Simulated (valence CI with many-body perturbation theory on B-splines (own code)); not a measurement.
**E1 line list for Ds XCVI**

Method: configuration interaction combined with many-body perturbation theory (CI+MBPT): five valence electrons over a frozen Dirac-Fock core [Ne], radial functions for each j: 11 s, 11 p, 10 d, 8 f, 5 g, 2 h, with the one-electron correlation potential Σ1 (screened to all orders), the two-electron term Σ2, the three-electron term Σ3, Breit, model QED; selected single and double excitations, second order for the rest, scaled by the run's own slope (own B-spline code, finite nucleus).

The last digits are not significant, and no measured levels were compared; by estimate large intervals hold to a few tenths of a per cent, small ones and those within an open d or f shell to about a per cent. Among the levels kept, up to 3900 cm⁻¹ of a level comes from second order outside the variational space, and about a tenth of that is noise between levels of different J, which matters for small intervals.

Lines 201 to 250 of 567 in falling wavelength, among levels below 55464 × 10³ cm⁻¹, chosen from the strongest by gf and those to the six lowest levels. Wavelengths and rates use the calculated energies. Electric multipoles are in the length gauge, E1 and E2 with the static RPA response of the core. Weak lines are less certain than strong ones. Lines between different terms over intervals too small for the method are left out, as are lines whose strength nearly cancels. The highest levels of a list are the least certain.

Levels are named by their leading jj configuration (3d3/2^4 stands for four electrons in 3d with j = 3/2), which in mixed levels can hold well under half, so a name can repeat and another be missing. Letters in brackets count levels of one name in rising energy.

| λ vac (Å) | Upper | Lower | A (s⁻¹) | log gf | Branch % |
| --- | --- | --- | --- | --- | --- |
| 4.139 | (3s 3p1/2^2 3p3/2 3d3/2) J=5/2 [a] | (3s^2 3p1/2^2 3d3/2) J=3/2 | 4.67e+11 | -2.14 | 78.4 |
| 4.136 | (3s 3p1/2^2 3p3/2 3d3/2) J=3/2 [a] | (3s^2 3p1/2^2 3d3/2) J=3/2 | 2.97e+12 | -1.52 | 95.2 |
| 4.136 | (3s 3p1/2 3p3/2^2 3d5/2) J=9/2 [b] | (3s^2 3p1/2 3p3/2 3d5/2) J=9/2 | 1.48e+13 | -0.42 | 58.9 |
| 4.134 | (3s 3p1/2 3p3/2^2 3d5/2) J=7/2 [b] | (3s^2 3p1/2 3p3/2 3d5/2) J=5/2 [b] | 1.02e+13 | -0.68 | 27.8 |
| 4.134 | (3s 3p1/2 3p3/2^2 3d3/2) J=5/2 [a] | (3s^2 3p1/2 3p3/2 3d3/2) J=3/2 [a] | 1.37e+13 | -0.68 | 47.2 |
| 4.134 | (3s 3p1/2^2 3p3/2 3d5/2) J=5/2 | (3s^2 3p1/2^2 3d5/2) J=5/2 | 1.05e+13 | -0.79 | 82.9 |
| 4.131 | (3s 3p1/2^2 3p3/2^2) J=5/2 | (3s^2 3p1/2^2 3p3/2) J=3/2 | 1.41e+13 | -0.66 | 99.4 |
| 4.130 | (3s 3p1/2 3p3/2^2 3d5/2) J=9/2 [c] | (3s^2 3p1/2 3p3/2 3d5/2) J=7/2 [b] | 2.14e+13 | -0.26 | 39.3 |
| 4.128 | (3s 3p1/2 3p3/2^2 3d3/2) J=5/2 [e] | (3s^2 3p1/2 3p3/2 3d3/2) J=3/2 [c] | 1.57e+13 | -0.62 | 7.9 |
| 4.128 | (3s 3p1/2^2 3p3/2 3d3/2) J=1/2 [a] | (3s^2 3p1/2^2 3d3/2) J=3/2 | 4.94e+11 | -2.60 | 80.8 |
| 4.124 | (3s 3p1/2 3p3/2^2 3d3/2) J=7/2 [a] | (3s^2 3p1/2 3p3/2 3d3/2) J=5/2 [a] | 3.47e+13 | -0.15 | 74.7 |
| 4.123 | (3s 3p1/2 3p3/2^2 3d3/2) J=7/2 [c] | (3s^2 3p1/2 3p3/2 3d3/2) J=5/2 [b] | 4.72e+13 | -0.02 | 25.0 |
| 4.122 | (3s 3p1/2 3p3/2 3d3/2^2) J=3/2 [g] | (3s^2 3p1/2 3d3/2^2) J=3/2 | 1.92e+13 | -0.71 | 7.4 |
| 4.121 | (3s 3p1/2 3p3/2^3) J=3/2 [a] | (3s^2 3p1/2 3p3/2^2) J=3/2 | 4.11e+13 | -0.38 | 93.7 |
| 4.120 | (3s 3p1/2 3p3/2^2 3d5/2) J=3/2 [b] | (3s^2 3p1/2 3p3/2 3d5/2) J=5/2 [b] | 1.09e+13 | -0.96 | 25.5 |
| 4.118 | (3s 3p1/2 3p3/2^2 3d3/2) J=9/2 | (3s^2 3p1/2 3p3/2 3d3/2) J=7/2 | 3.72e+13 | -0.02 | 98.9 |
| 4.118 | (3s 3p1/2^2 3p3/2 3d5/2) J=7/2 [a] | (3s^2 3p1/2^2 3d5/2) J=5/2 | 1.39e+12 | -1.55 | 29.1 |
| 4.117 | (3s 3p1/2 3p3/2^2 3d5/2) J=5/2 [d] | (3s^2 3p1/2 3p3/2 3d5/2) J=3/2 [b] | 6.03e+12 | -1.04 | 18.2 |
| 4.116 | (3s 3p1/2 3p3/2^2 3d3/2) J=3/2 [f] | (3s^2 3p1/2 3p3/2 3d3/2) J=3/2 [c] | 7.22e+12 | -1.13 | 4.2 |
| 4.115 | (3s 3p1/2 3p3/2^2 3d5/2) J=7/2 [c] | (3s^2 3p1/2 3p3/2 3d5/2) J=5/2 [b] | 1.94e+13 | -0.40 | 36.9 |
| 4.111 | (3s 3p1/2 3p3/2^2 3d5/2) J=5/2 [a] | (3s^2 3p1/2 3p3/2 3d5/2) J=3/2 [a] | 1.76e+13 | -0.57 | 54.5 |
| 4.111 | (3s 3p1/2 3p3/2^2 3d5/2) J=3/2 [c] | (3s^2 3p1/2 3p3/2 3d5/2) J=1/2 | 2.15e+13 | -0.66 | 62.3 |
| 4.110 | (3p1/2^2 3p3/2^2 3d3/2) J=1/2 | (3s 3p1/2^2 3p3/2 3d3/2) J=1/2 [b] | 3.87e+13 | -0.71 | 53.3 |
| 4.109 | (3s 3p1/2 3p3/2^2 3d5/2) J=5/2 [c] | (3s^2 3p1/2 3p3/2 3d5/2) J=5/2 [b] | 2.16e+13 | -0.48 | 31.7 |
| 4.108 | (3s 3p1/2 3p3/2^2 3d3/2) J=1/2 [c] | (3s^2 3p1/2 3p3/2 3d3/2) J=3/2 [c] | 2.17e+13 | -0.96 | 9.8 |
| 4.107 | (3s 3p1/2^2 3p3/2 3d5/2) J=3/2 [a] | (3s^2 3p1/2^2 3d5/2) J=5/2 | 7.35e+12 | -1.13 | 73.8 |
| 4.106 | (3s 3p1/2 3p3/2 3d3/2^2) J=3/2 [g] | (3s^2 3p1/2 3d3/2^2) J=1/2 | 1.46e+13 | -0.83 | 5.6 |
| 4.104 | (3s^2 3p3/2 3d3/2^2) J=3/2 [a] | (3s^2 3p1/2 3p3/2 3d3/2) J=3/2 [c] | 2.24e+13 | -0.65 | 7.6 |
| 4.104 | (3s 3p1/2 3p3/2^2 3d5/2) J=3/2 [a] | (3s^2 3p1/2 3p3/2 3d5/2) J=5/2 [a] | 3.12e+13 | -0.50 | 74.5 |
| 4.103 | (3s 3p1/2 3p3/2^2 3d3/2) J=3/2 [b] | (3s^2 3p1/2 3p3/2 3d3/2) J=3/2 [b] | 1.20e+13 | -0.92 | 17.7 |
| 4.102 | (3s 3p1/2 3p3/2^2 3d5/2) J=7/2 [b] | (3s^2 3p1/2 3p3/2 3d5/2) J=5/2 [a] | 1.68e+13 | -0.47 | 45.8 |
| 4.102 | (3s 3p1/2 3p3/2^2 3d5/2) J=5/2 [b] | (3s^2 3p1/2 3p3/2 3d5/2) J=5/2 [a] | 7.57e+12 | -0.94 | 17.8 |
| 4.101 | (3s 3p1/2 3p3/2^2 3d3/2) J=3/2 [b] | (3s^2 3p1/2 3p3/2 3d3/2) J=1/2 [b] | 1.53e+13 | -0.81 | 22.6 |
| 4.100 | (3s 3p1/2 3p3/2^2 3d5/2) J=5/2 [e] | (3s^2 3p1/2 3p3/2 3d5/2) J=3/2 [b] | 2.64e+13 | -0.40 | 42.6 |
| 4.097 | (3s 3p1/2 3p3/2^2 3d5/2) J=1/2 [c] | (3s^2 3p1/2 3p3/2 3d5/2) J=1/2 | 1.93e+13 | -1.01 | 37.0 |
| 4.097 | (3s 3p1/2 3p3/2^3) J=1/2 | (3s^2 3p1/2 3p3/2^2) J=1/2 | 4.45e+13 | -0.65 | 70.7 |
| 4.097 | (3s 3p1/2 3p3/2^2 3d3/2) J=1/2 [c] | (3s^2 3p1/2 3p3/2 3d3/2) J=1/2 [c] | 6.01e+13 | -0.52 | 27.1 |
| 4.096 | (3s 3p1/2 3p3/2^2 3d5/2) J=5/2 [d] | (3s^2 3p1/2 3p3/2 3d5/2) J=7/2 [b] | 1.56e+13 | -0.63 | 46.9 |
| 4.094 | (3s 3p1/2 3p3/2^3) J=5/2 | (3s^2 3p1/2 3p3/2^2) J=5/2 | 4.82e+13 | -0.14 | 99.2 |
| 4.094 | (3s 3p1/2 3p3/2^2 3d5/2) J=5/2 [b] | (3s^2 3p1/2 3p3/2 3d5/2) J=3/2 [a] | 8.99e+12 | -0.87 | 21.2 |
| 4.093 | (3s 3p1/2 3p3/2^2 3d5/2) J=1/2 [c] | (3s^2 3p1/2 3p3/2 3d5/2) J=3/2 [b] | 2.78e+13 | -0.85 | 53.2 |
| 4.093 | (3s 3p1/2 3p3/2 3d3/2^2) J=5/2 [b] | (3s 3p1/2^2 3p3/2 3d3/2) J=5/2 [b] | 2.04e+13 | -0.51 | 10.5 |
| 4.092 | (3s 3p1/2^2 3p3/2 3d5/2) J=7/2 [b] | (3s^2 3p1/2^2 3d5/2) J=5/2 | 3.48e+13 | -0.16 | 95.2 |
| 4.092 | (3s 3p1/2 3p3/2 3d3/2^2) J=3/2 [d] | (3s 3p1/2^2 3p3/2 3d3/2) J=5/2 [b] | 1.43e+13 | -0.84 | 9.5 |
| 4.091 | (3s 3p1/2 3p3/2 3d3/2^2) J=5/2 [a] | (3s 3p1/2^2 3p3/2 3d3/2) J=3/2 [a] | 1.35e+13 | -0.69 | 71.0 |
| 4.090 | (3s 3p1/2 3p3/2 3d3/2^2) J=1/2 [c] | (3s^2 3p1/2 3d3/2^2) J=1/2 | 6.35e+13 | -0.50 | 22.1 |
| 4.088 | (3s 3p1/2 3p3/2^3) J=3/2 [b] | (3s^2 3p1/2 3p3/2^2) J=1/2 | 8.12e+12 | -1.09 | 6.8 |
| 4.088 | (3s^2 3p1/2 3p3/2 3d3/2) J=3/2 [a] | (3s^2 3p1/2^2 3p3/2) J=3/2 | 1.24e+13 | -0.91 | 98.9 |
| 4.088 | (3s 3p1/2 3p3/2^2 3d5/2) J=3/2 [b] | (3s^2 3p1/2 3p3/2 3d5/2) J=5/2 [a] | 2.05e+13 | -0.69 | 48.0 |
| 4.088 | (3p1/2^2 3p3/2^2 3d3/2) J=7/2 | (3s^2 3p1/2 3d3/2^2) J=5/2 | 4.76e+13 | -0.02 | 53.3 |

The calculation behind this took 2.6 min on one thread of Arm Neoverse V2. The host was shared, so the time is rough.
